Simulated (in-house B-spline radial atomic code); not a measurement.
# Binding energies in Hs

NIST's tabulated ground configuration is [Rn] 5f14 6d6 7s2; each binding energy is the energy of the ion with one electron taken from that subshell, relaxed, less that of the parent. Computed with a B-spline radial code for spherical atoms: Dirac-Hartree-Fock, average of configuration, Fermi nucleus of rms radius 5.96664 fm. Energies include first-order Breit, QED and recoil terms.

| subshell | X-ray name | binding energy (eV) | -ε (eV) | relaxation (eV) |
| --- | --- | --- | --- | --- |
| 1s | K | 173036 | 174482.0 | 127.0 |
| 2s | L1 | 34770.4 | 35049.8 | 76.6 |
| 2p1/2 | L2 | 33712.9 | 34007.6 | 84.2 |
| 2p3/2 | L3 | 24995.3 | 25169.2 | 73.5 |
| 3p1/2 | M2 | 8810.1 | 8903.8 | 48.0 |
| 3p3/2 | M3 | 6705.6 | 6768.9 | 42.1 |
| 4s | N1 | 2638.6 | 2674.9 | 24.5 |
| 4p1/2 | N2 | 2404.2 | 2440.8 | 24.9 |
| 4p3/2 | N3 | 1809.3 | 1835.8 | 21.8 |
| 4f5/2 | N6 | 870.2 | 893.5 | 23.2 |
| 4f7/2 | N7 | 842 | 864.3 | 22.7 |
| 5s | O1 | 668.4 | 683.8 | 12.2 |
| 5p1/2 | O2 | 565.4 | 580.3 | 12.0 |
| 5p3/2 | O3 | 403.3 | 414.3 | 10.1 |
| 6s | P1 | 115.8 | 120.9 | 4.5 |
| 6p1/2 | P2 | 79.21 | 83.83 | 4.11 |
| 5f5/2 | - | 51.07 | 58.08 | 7.24 |
| 6p3/2 | P3 | 47.9 | 50.85 | 2.86 |
| 5f7/2 | - | 46.67 | 53.34 | 7.00 |
| 7s | - | 9.26 | 9.85 | 0.52 |
| 6d | - | 8.05 | 9.41 | 1.39 |

Relaxation = -ε minus the binding energy without Breit, QED and recoil terms.

Emission lines follow as differences of binding energies, with λ = 12398.42 eV·Å / E:

```csv
line,holes,energy (eV),wavelength (Å)
K-L3,1s → 2p3/2,148041.1,0.08375
K-L2,1s → 2p1/2,139323.5,0.08899
K-M3,1s → 3p3/2,166330.8,0.074541
L1-M3,2s → 3p3/2,28064.8,0.44178
```

What screening constant σ does Moseley's law, E = (3/4)·13.6057 eV·(Z - σ)², need for K-L3?

σ = -12.45.

Moseley's non-relativistic formula needs a falling, then negative, screening constant for heavy elements, because relativity binds the 1s electron more strongly than the formula allows.

What does it cost to remove both a 2p1/2 and a 6s electron?

33846 eV, which is 16.96 eV more than the two single binding energies together.

What does it cost to remove both a 2s and a 2p3/2 electron?

60117 eV, which is 350.8 eV more than the two single binding energies together.

What does it cost to remove both a 5p3/2 and a 5f7/2 electron?

468.38 eV, which is 18.41 eV more than the two single binding energies together.

Cost: 42 timed runs behind this took 2 to 3.8 s of wall time each (median 2.7 s), on one thread (processor not recorded).
